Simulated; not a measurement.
Species: Tl II. Configuration: [Hg].

All-electron calculation, Dirac Kohn-Sham, PBEsol, spin-unpolarised, spherical densities, point nucleus; speed of light set to 116.481 atomic units (0.85 times the physical value, a model run). Program: a radial shooting solver on a logarithmic mesh with Libxc functionals.

Energy parts (hartree):
total: -20969.2359
kinetic: 26447.6149
electron-nucleus: -54989.2199
Hartree: 7962.5893
exchange-correlation: -390.2201

Orbitals (lengths in bohr, moments of r in powers of bohr; r(max) is where P^2 peaks):
| orbital | occ. | eigenvalue (hartree) | r(max) | <r^2> |
|---|---|---|---|---|
| 1s1/2 | 2 | -3305.633 | 0.008945 | 0.0003280 |
| 2s1/2 | 2 | -604.4730 | 0.05438 | 0.004873 |
| 2p1/2 | 2 | -579.2081 | 0.03857 | 0.003357 |
| 2p3/2 | 4 | -461.2534 | 0.04971 | 0.005009 |
| 3s1/2 | 2 | -144.7900 | 0.1555 | 0.03244 |
| 3p1/2 | 2 | -133.7486 | 0.1443 | 0.02936 |
| 3p3/2 | 4 | -107.3644 | 0.1669 | 0.03842 |
| 3d3/2 | 4 | -90.36695 | 0.1292 | 0.02930 |
| 3d5/2 | 6 | -85.35271 | 0.1351 | 0.03170 |
| 4s1/2 | 2 | -32.89427 | 0.3522 | 0.1574 |
| 4p1/2 | 2 | -28.18357 | 0.3496 | 0.1596 |
| 4p3/2 | 4 | -21.71385 | 0.3956 | 0.2048 |
| 4d3/2 | 4 | -14.51159 | 0.3875 | 0.2143 |
| 4d5/2 | 6 | -13.44275 | 0.4009 | 0.2298 |
| 5s1/2 | 2 | -5.63997 | 0.7707 | 0.7825 |
| 4f5/2 | 6 | -4.31102 | 0.3572 | 0.2643 |
| 4f7/2 | 8 | -4.08423 | 0.3635 | 0.2748 |
| 5p1/2 | 2 | -4.04431 | 0.8089 | 0.9024 |
| 5p3/2 | 4 | -2.86089 | 0.9234 | 1.204 |
| 5d3/2 | 4 | -0.86485 | 1.095 | 2.151 |
| 5d5/2 | 6 | -0.75396 | 1.145 | 2.416 |
| 6s1/2 | 2 | -0.65901 | 1.930 | 5.692 |

The highest occupied level is 6s1/2 at -17.932 eV. The density falls to 0.001 e/bohr^3 at r = 3.86 bohr.

Timing: the calculation behind this took 0.18 s on one thread (processor not recorded).
